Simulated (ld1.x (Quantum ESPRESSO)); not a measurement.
# PBE PAW dataset for Rb (Z = 37), scalar-relativistic all-electron reference.

```
Element                 : rubidium
Generator               : ld1.x (Quantum ESPRESSO) 7.5
Type                    : PAW
Functional              : PBE
Relativity              : scalar-relativistic
Frozen core             : [Ar] 3d10
Valence charge          : 9
Reference configuration : 4s2 4p6 4d0.5 5s0.5 5p0
Partial waves           : 4s (bound): rcut 2.40, rcutus 3.00 bohr; 5s (bound): rcut 2.40, rcutus 3.00 bohr; 4p (bound): rcut 2.70, rcutus 3.00 bohr; 5p (bound, empty): rcut 2.70, rcutus 3.00 bohr; 4d (bound): rcut 3.45, rcutus 4.35 bohr; 4d channel at 4.2 Ry: rcut 3.45, rcutus 4.35 bohr
Local potential         : all-electron potential smoothed inside 3.00 bohr (lloc = -1)
Core correction         : Bessel-smoothed model core inside 2.70 bohr
Augmentation charge     : BESSEL, radius 2.60 bohr
```

All-electron outer shells of the reference configuration (PBE, scalar-relativistic, ld1.x):

| shell | level (eV) | outermost node (bohr) | outermost maximum (bohr) |
| --- | --- | --- | --- |
| 3p | -225.66 | 0.19 | 0.44 |
| 3d | -104.74 | – | 0.39 |
| 4s | -32.65 | 0.62 | 1.25 |
| 4p | -16.72 | 0.64 | 1.42 |
| 5s | -2.64 | 1.78 | 4.22 |
| 5p | -1.10 | 2.19 | 6.21 |
| 4d | -0.39 | 0.70 | 6.70 |

What the tests gave:

```json
{
 "Configuration tests": "2 of 7 tests not solved or not reliable; not counted: 4s1 4p6 4d0 5s1 5p0 (solver errors, printed error -407 eV); 4s2 4p5 4d0 5s1 5p0 (solver errors, printed error -412 eV)",
 "Lowest eigenvalue of the overlap operator": "-1.40 (s channel); it is negative, so in a basis up to 400 Ry S is not positive definite and the file is unfit for use"
}
```

The ghost test of this file was not conclusive. Its overlap operator is not positive definite in a basis up to 400 Ry (lowest eigenvalue s -1.40), so the file is unfit for use: the generalised eigenproblem breaks down once the basis is large enough, and its test numbers describe a broken file.

Generation and tests took about 2.5 s on one core of a shared server CPU.
